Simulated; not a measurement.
Steps of a relaxation of C₈H₁₁N (`CN(C)c1ccccc1`) with RKS PBE0-D4/def2-TZVP.

```sh
$ dft run in.yaml --threads 2 --pin off --events-out ev --progress --plain --max-ram 22528MiB --backend cuda --devices 0, --max-vram 18GiB
```

```yaml
crystal:
  periodic: [false, false, false]
  atoms:
    - {symbol: C, position_ang: [0.938569, -0.056040, -2.205817]}
    - {symbol: N, position_ang: [1.014170, -0.323481, -0.785899]}
    - {symbol: C, position_ang: [2.122241, -1.087312, -0.254754]}
    - {symbol: C, position_ang: [-0.036303, 0.038992, 0.043013]}
    - {symbol: C, position_ang: [-1.172011, 0.731713, -0.463854]}
    - {symbol: C, position_ang: [-2.221446, 1.104499, 0.384037]}
    - {symbol: C, position_ang: [-2.190573, 0.805921, 1.755080]}
    - {symbol: C, position_ang: [-1.078697, 0.116959, 2.264097]}
    - {symbol: C, position_ang: [-0.019107, -0.265527, 1.433487]}
    - {symbol: H, position_ang: [0.821573, 1.031219, -2.419320]}
    - {symbol: H, position_ang: [0.086772, -0.582584, -2.699540]}
    - {symbol: H, position_ang: [1.872304, -0.393139, -2.692391]}
    - {symbol: H, position_ang: [2.865772, -1.259300, -1.054973]}
    - {symbol: H, position_ang: [1.809229, -2.083403, 0.141110]}
    - {symbol: H, position_ang: [2.638970, -0.551069, 0.574228]}
    - {symbol: H, position_ang: [-1.238485, 0.981709, -1.530500]}
    - {symbol: H, position_ang: [-3.083814, 1.639987, -0.043345]}
    - {symbol: H, position_ang: [-3.019632, 1.101761, 2.414320]}
    - {symbol: H, position_ang: [-1.030531, -0.134996, 3.335196]}
    - {symbol: H, position_ang: [0.829299, -0.806408, 1.872026]}
basis:
  gaussian: {orbitals: def2-TZVP}
hamiltonian: {xc: pbe0, dispersion: d4}
relax: {f_tol: 0.005, max_steps: 150}
```

Positions (Å) and forces (eV/Å) along the path, 8 of 12 steps:

```xyz
20
step=1 energy=-9957.0583 eV
C     0.939   -0.056   -2.206   -0.035    0.049   -0.236
N     1.014   -0.323   -0.786   -0.170    0.054    0.132
C     2.122   -1.087   -0.255    0.181   -0.133    0.107
C    -0.036    0.039    0.043   -0.203    0.063    0.152
C    -1.172    0.732   -0.464    0.047   -0.074    0.229
C    -2.221    1.104    0.384    0.201   -0.128    0.111
C    -2.191    0.806    1.755    0.207   -0.078   -0.166
C    -1.079    0.117    2.264   -0.028    0.061   -0.253
C    -0.019   -0.266    1.433   -0.168    0.116   -0.131
H     0.822    1.031   -2.419    0.078   -0.539    0.157
H     0.087   -0.583   -2.700    0.426    0.231    0.292
H     1.872   -0.393   -2.692   -0.461    0.160    0.273
H     2.866   -1.259   -1.055   -0.399    0.101    0.389
H     1.809   -2.083    0.141    0.113    0.510   -0.229
H     2.639   -0.551    0.574   -0.285   -0.227   -0.440
H    -1.238    0.982   -1.530    0.049   -0.135    0.537
H    -3.084    1.640   -0.043    0.453   -0.281    0.225
H    -3.020    1.102    2.414    0.440   -0.157   -0.350
H    -1.031   -0.135    3.335   -0.025    0.134   -0.562
H     0.829   -0.806    1.872   -0.422    0.272   -0.238
20
step=2 energy=-9957.1617 eV
C     0.929   -0.054   -2.190   -0.012    0.008   -0.062
N     1.008   -0.315   -0.778   -0.057    0.034    0.052
C     2.107   -1.079   -0.250    0.045   -0.039    0.027
C    -0.037    0.042    0.045   -0.029    0.002    0.017
C    -1.161    0.726   -0.459    0.018   -0.022    0.070
C    -2.202    1.095    0.381    0.043   -0.029    0.025
C    -2.172    0.797    1.739    0.052   -0.020   -0.041
C    -1.070    0.115    2.244   -0.005    0.018   -0.054
C    -0.019   -0.263    1.421   -0.050    0.034   -0.044
H     0.816    1.021   -2.400    0.020   -0.163    0.034
H     0.085   -0.580   -2.670    0.127    0.075    0.077
H     1.852   -0.391   -2.670   -0.132    0.049    0.068
H     2.839   -1.251   -1.043   -0.106    0.025    0.115
H     1.789   -2.062    0.139    0.044    0.149   -0.062
H     2.618   -0.546    0.567   -0.078   -0.079   -0.128
H    -1.225    0.973   -1.515    0.012   -0.035    0.146
H    -3.054    1.624   -0.041    0.117   -0.074    0.060
H    -2.992    1.089    2.391    0.115   -0.041   -0.092
H    -1.023   -0.134    3.303   -0.009    0.033   -0.147
H     0.821   -0.798    1.853   -0.115    0.075   -0.062
20
step=3 energy=-9957.1695 eV
C     0.926   -0.054   -2.185   -0.001   -0.009    0.007
N     1.007   -0.310   -0.774    0.005    0.019    0.007
C     2.102   -1.076   -0.248   -0.009   -0.001   -0.006
C    -0.036    0.044    0.045    0.014   -0.003   -0.010
C    -1.157    0.726   -0.457    0.000   -0.004    0.009
C    -2.196    1.091    0.380   -0.002    0.003   -0.006
C    -2.167    0.794    1.734   -0.003    0.000    0.002
C    -1.068    0.115    2.237    0.001   -0.008    0.004
C    -0.019   -0.260    1.417   -0.007    0.005   -0.004
H     0.813    1.015   -2.397    0.000    0.005   -0.002
H     0.086   -0.580   -2.659   -0.005   -0.004   -0.003
H     1.844   -0.390   -2.663    0.005   -0.001   -0.003
H     2.830   -1.249   -1.039    0.004   -0.001   -0.004
H     1.782   -2.054    0.137   -0.002   -0.006    0.002
H     2.612   -0.548    0.565    0.003    0.002    0.004
H    -1.219    0.973   -1.508   -0.002    0.002   -0.006
H    -3.046    1.618   -0.040   -0.002    0.003   -0.001
H    -2.984    1.083    2.383   -0.004    0.001    0.003
H    -1.022   -0.136    3.291    0.002    0.002    0.004
H     0.819   -0.792    1.847    0.004   -0.003    0.004
20
step=5 energy=-9957.1705 eV
C     0.925   -0.058   -2.184   -0.006    0.000    0.065
N     1.041   -0.248   -0.762    0.056   -0.052   -0.061
C     2.099   -1.078   -0.250   -0.051    0.039   -0.008
C    -0.019    0.075    0.051    0.008    0.019    0.005
C    -1.147    0.742   -0.453    0.007   -0.001    0.002
C    -2.195    1.090    0.380    0.000    0.001    0.003
C    -2.170    0.786    1.732    0.000   -0.008   -0.004
C    -1.068    0.112    2.236    0.002    0.010    0.001
C    -0.010   -0.244    1.419    0.000    0.001   -0.007
H     0.776    0.998   -2.434   -0.005   -0.012   -0.008
H     0.092   -0.628   -2.619   -0.005   -0.002   -0.009
H     1.845   -0.384   -2.668    0.006    0.006    0.021
H     2.836   -1.248   -1.034   -0.010    0.020   -0.005
H     1.738   -2.057    0.095    0.003   -0.007    0.004
H     2.613   -0.595    0.588   -0.002   -0.016   -0.003
H    -1.207    0.994   -1.503   -0.002    0.005   -0.001
H    -3.049    1.608   -0.043    0.000    0.001    0.000
H    -2.994    1.063    2.378   -0.003   -0.004    0.000
H    -1.026   -0.147    3.289   -0.001   -0.002    0.000
H     0.829   -0.773    1.850    0.002    0.002    0.005
20
step=7 energy=-9957.1709 eV rejected
C     0.922   -0.070   -2.182   -0.034    0.012    0.035
N     1.067   -0.202   -0.754    0.046   -0.046   -0.054
C     2.091   -1.085   -0.256   -0.038    0.016    0.024
C    -0.002    0.107    0.058   -0.010    0.038    0.027
C    -1.133    0.768   -0.448   -0.011   -0.029   -0.003
C    -2.194    1.093    0.380    0.019    0.033    0.008
C    -2.174    0.778    1.730   -0.025   -0.050   -0.010
C    -1.068    0.111    2.235    0.042    0.084    0.017
C     0.003   -0.218    1.424   -0.026   -0.044   -0.014
H     0.713    0.968   -2.465    0.016   -0.079    0.026
H     0.115   -0.701   -2.590    0.062    0.045    0.030
H     1.857   -0.358   -2.660   -0.019    0.009   -0.005
H     2.849   -1.219   -1.028   -0.004   -0.005    0.022
H     1.702   -2.078    0.023    0.029    0.072   -0.023
H     2.589   -0.659    0.623   -0.041   -0.029   -0.068
H    -1.190    1.029   -1.495   -0.007   -0.008    0.002
H    -3.052    1.602   -0.045    0.005    0.004    0.000
H    -3.007    1.036    2.372    0.008   -0.007   -0.008
H    -1.028   -0.151    3.287   -0.005   -0.014   -0.007
H     0.846   -0.738    1.857   -0.008   -0.004    0.001
20
step=8 energy=-9957.1720 eV
C     0.923   -0.067   -2.181   -0.006    0.007   -0.047
N     1.056   -0.223   -0.758   -0.004    0.004    0.004
C     2.092   -1.082   -0.255    0.035   -0.029    0.019
C    -0.009    0.093    0.055   -0.016    0.010    0.014
C    -1.139    0.756   -0.450    0.000    0.001   -0.004
C    -2.193    1.094    0.380    0.001    0.000    0.002
C    -2.171    0.783    1.731    0.001    0.001    0.000
C    -1.066    0.116    2.237   -0.003   -0.002   -0.002
C    -0.003   -0.230    1.421    0.005    0.000    0.001
H     0.731    0.977   -2.451    0.000   -0.005    0.014
H     0.112   -0.677   -2.604    0.005   -0.005    0.008
H     1.855   -0.360   -2.663    0.002   -0.001    0.014
H     2.848   -1.223   -1.027   -0.010    0.009   -0.005
H     1.720   -2.072    0.044   -0.006    0.005   -0.008
H     2.591   -0.638    0.612   -0.012    0.005   -0.006
H    -1.201    1.010   -1.499    0.004    0.000   -0.001
H    -3.049    1.608   -0.044    0.000   -0.001   -0.001
H    -3.001    1.049    2.375    0.000    0.001    0.001
H    -1.026   -0.147    3.288    0.001    0.000    0.000
H     0.836   -0.757    1.855    0.003    0.000   -0.003
20
step=9 energy=-9957.1722 eV
C     0.923   -0.070   -2.180   -0.007    0.006   -0.035
N     1.062   -0.213   -0.757   -0.008    0.005    0.008
C     2.091   -1.084   -0.257    0.025   -0.022    0.017
C    -0.006    0.099    0.056   -0.008    0.006    0.008
C    -1.137    0.760   -0.449    0.000    0.006   -0.001
C    -2.192    1.096    0.381   -0.004   -0.010   -0.001
C    -2.171    0.783    1.731    0.004    0.009    0.002
C    -1.065    0.118    2.237   -0.005   -0.007   -0.003
C    -0.001   -0.226    1.422    0.002    0.002    0.003
H     0.711    0.968   -2.456    0.004   -0.017    0.013
H     0.122   -0.698   -2.599    0.015    0.006    0.011
H     1.860   -0.349   -2.660   -0.006    0.001    0.005
H     2.854   -1.212   -1.024   -0.007    0.002    0.004
H     1.713   -2.079    0.021    0.003    0.017   -0.010
H     2.581   -0.654    0.623   -0.014   -0.002   -0.017
H    -1.197    1.016   -1.498    0.001   -0.004    0.000
H    -3.049    1.607   -0.044    0.002    0.003    0.000
H    -3.002    1.047    2.375    0.000   -0.002   -0.001
H    -1.026   -0.148    3.288    0.002    0.003    0.000
H     0.839   -0.751    1.856   -0.001   -0.002   -0.003
20
step=12 energy=-9957.1723 eV
C     0.923   -0.071   -2.180    0.002    0.000    0.000
N     1.063   -0.210   -0.756   -0.002    0.000    0.001
C     2.090   -1.084   -0.258    0.001    0.000   -0.002
C    -0.005    0.101    0.057    0.001    0.002    0.000
C    -1.137    0.761   -0.449    0.001   -0.002    0.001
C    -2.192    1.097    0.381    0.000    0.001   -0.002
C    -2.170    0.785    1.732   -0.001   -0.002    0.000
C    -1.065    0.119    2.237    0.002    0.000    0.001
C    -0.001   -0.225    1.422   -0.001   -0.001   -0.002
H     0.701    0.963   -2.456    0.000   -0.001    0.000
H     0.130   -0.710   -2.597    0.001    0.001    0.000
H     1.864   -0.341   -2.659   -0.002    0.000    0.000
H     2.858   -1.203   -1.022   -0.001    0.000    0.001
H     1.712   -2.082    0.008    0.001    0.001    0.000
H     2.573   -0.662    0.628    0.000   -0.001   -0.001
H    -1.198    1.014   -1.498   -0.001    0.000    0.000
H    -3.049    1.608   -0.044    0.000    0.001    0.001
H    -3.001    1.049    2.375    0.000    0.001    0.000
H    -1.025   -0.147    3.288   -0.001    0.001    0.000
H     0.838   -0.752    1.855   -0.001    0.000    0.001
```

Hardware: 2 threads of an AMD EPYC 7R13 on a shared host and a share of an NVIDIA H100 80 GB. Wall time 30 s, peak host memory 1 GiB.
